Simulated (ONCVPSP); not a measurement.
# Varying the ONCV potential for Po (Z = 84)

Base potential:

- Element: polonium
- Generator: ONCVPSP 4.0.1
- Type: optimised norm-conserving Vanderbilt (ONCV)
- Functional: BLYP
- Relativity: scalar-relativistic
- Frozen core: [Xe] 4f14
- Valence charge: 16
- Reference configuration: 5d10 6s2 6p4
- Partial waves: 6s: rc 1.70 bohr, ncon 5, nbas 9, qcut 3 1/bohr, 2 projectors, debl 3 Ha; 6p: rc 2.10 bohr, ncon 4, nbas 7, qcut 3.6 1/bohr, 2 projectors, debl 3.7 Ha; 5d: rc 1.90 bohr, ncon 5, nbas 10, qcut 7.2 1/bohr, 2 projectors, debl 3.7 Ha
- Local potential: polynomial inside 1.60 bohr (lpopt 5, dvloc0 -1 Ha)
- Core correction: Teter function, fcfact 4, rcfact 1.3

All-electron outer shells of the reference configuration (BLYP, scalar-relativistic, ld1.x):

| shell | level (eV) | outermost node (bohr) | outermost maximum (bohr) |
| --- | --- | --- | --- |
| 5s | -171.74 | 0.43 | 0.76 |
| 5p | -105.95 | 0.47 | 0.83 |
| 5d | -32.99 | 0.50 | 0.99 |
| 6s | -16.80 | 0.96 | 1.79 |
| 6p | -5.48 | 1.11 | 2.30 |

Cutoffs, loose and tight: the cutoffs (Ha) at which the residual kinetic energy of the hardest occupied pseudo-wave falls to 1 and 0.1 mHa per electron. They do not see the model core or the augmentation charge, which bear on the density cutoff. Test errors are all-electron minus pseudo excitation energies from the reference, over the configurations 5d10 6s2 6p3; 5d10 6s2 6p2; 5d10 6s2 6p1; 5d10 6s1 6p4. A dash means not determined; rows that change the core or the reference have their own tests.

```tsv
change	outcome	cutoff, loose	cutoff, tight	bound ghosts	GHOST(+) flags above zero	largest test error (meV)
base	generated	41 Ha	76 Ha	none	s, p	-7.5
local potential polynomial inside 1.35 bohr (lpopt 5, dvloc0 3 Ha)	generated	41 Ha	76 Ha	none	s, p	-6.9
s: qcut 3.5; p: qcut 4.2; d: qcut 8.4	generated	62 Ha	79 Ha	none	s, p	-6.8
d: ncon 4, nbas 9	generated	41 Ha	76 Ha	none	s, p	-8.1
p: qcut 4.1	generated	41 Ha	76 Ha	none	s, p	-7.9
all radii but the core radius scaled by about 0.95 (s 1.62, p 2.00, d 1.80 bohr); local potential polynomial inside 1.52 bohr (lpopt 5, dvloc0 -1 Ha)	generated	78 Ha	90 Ha	none	s, p	-6.4
p: qcut 5.2	generated	41 Ha	76 Ha	none	s, p	-8.1
local potential polynomial inside 1.60 bohr (lpopt 5, dvloc0 8.5 Ha)	generated	41 Ha	76 Ha	none	s	-11
```

Time and hardware: 8 timed runs behind this took 4.2 to 4.5 s of wall time each (median 4.3 s), on one thread (processor not recorded).
